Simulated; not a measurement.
The inner images of a band of C₂H₇AlClF (12 atoms, charge 0, multiplicity 1) are given out of order.

All numbers below come from RKS PBE0-D4/def2-SVP.

First end point:

```xyz
12
Properties=species:S:1:pos:R:3
Al 0.011 0.107 -0.083
F 0.006 -0.088 1.632
C 1.755 -0.082 -0.921
H 1.971 -1.141 -1.143
H 1.812 0.464 -1.877
H 2.565 0.286 -0.271
C -1.742 -0.019 -0.913
H -2.074 -1.072 -0.965
H -2.505 0.531 -0.337
H -1.746 0.374 -1.943
Cl 0.073 2.610 0.851
H 0.045 1.631 1.739
```

Last end point:

```xyz
12
Properties=species:S:1:pos:R:3
Al 0.020 0.573 -0.278
F 0.007 0.098 1.706
C 1.750 -0.038 -0.919
H 1.791 -1.136 -1.018
H 1.963 0.381 -1.917
H 2.573 0.274 -0.256
C -1.738 0.033 -0.909
H -1.863 -1.063 -0.882
H -2.549 0.481 -0.315
H -1.890 0.345 -1.956
Cl 0.070 2.605 0.617
H 0.035 1.048 1.894
```

Question: Put them in order from the first end to the last, with their energies above the first end.
A.
```xyz
12
Properties=species:S:1:pos:R:3
Al 0.014 0.292 -0.140
F 0.008 0.102 1.663
C 1.761 -0.077 -0.900
H 1.917 -1.161 -1.037
H 1.876 0.392 -1.892
H 2.575 0.296 -0.258
C -1.747 0.000 -0.904
H -1.950 -1.076 -1.040
H -2.545 0.409 -0.265
H -1.839 0.472 -1.896
Cl 0.063 2.561 0.784
H 0.036 1.389 1.652
```
B.
```xyz
12
Properties=species:S:1:pos:R:3
Al 0.012 0.171 -0.105
F 0.008 -0.022 1.627
C 1.760 -0.085 -0.912
H 1.951 -1.160 -1.071
H 1.851 0.406 -1.894
H 2.567 0.297 -0.266
C -1.748 -0.005 -0.908
H -1.994 -1.072 -1.047
H -2.533 0.429 -0.269
H -1.814 0.474 -1.899
Cl 0.069 2.602 0.830
H 0.042 1.564 1.683
```
C.
```xyz
12
Properties=species:S:1:pos:R:3
Al 0.020 0.550 -0.271
F 0.008 0.126 1.719
C 1.755 -0.055 -0.906
H 1.815 -1.152 -0.996
H 1.955 0.360 -1.909
H 2.574 0.279 -0.251
C -1.740 0.026 -0.909
H -1.852 -1.068 -0.993
H -2.546 0.402 -0.259
H -1.916 0.443 -1.916
Cl 0.066 2.603 0.585
H 0.031 1.086 1.875
```
D.
```xyz
12
Properties=species:S:1:pos:R:3
Al 0.017 0.466 -0.225
F 0.006 0.155 1.735
C 1.760 -0.069 -0.896
H 1.880 -1.157 -1.019
H 1.907 0.385 -1.892
H 2.579 0.294 -0.254
C -1.744 0.007 -0.904
H -1.911 -1.075 -1.026
H -2.548 0.406 -0.267
H -1.866 0.465 -1.901
Cl 0.061 2.568 0.622
H 0.028 1.155 1.796
```
E.
```xyz
12
Properties=species:S:1:pos:R:3
Al 0.015 0.379 -0.178
F 0.008 0.166 1.706
C 1.762 -0.076 -0.895
H 1.909 -1.160 -1.026
H 1.884 0.387 -1.889
H 2.577 0.300 -0.257
C -1.746 -0.004 -0.901
H -1.937 -1.082 -1.032
H -2.547 0.406 -0.267
H -1.844 0.462 -1.896
Cl 0.058 2.560 0.704
H 0.030 1.261 1.700
```

Answer: B (+0.1 kcal/mol), A (+1.0 kcal/mol), E (-0.4 kcal/mol), D (-2.4 kcal/mol), C (-3.0 kcal/mol).

Run time: 2.3 min on 4 threads of Intel(R) Xeon(R) 6975P-C (Granite Rapids), on a shared host, peak memory 0.28 GiB.
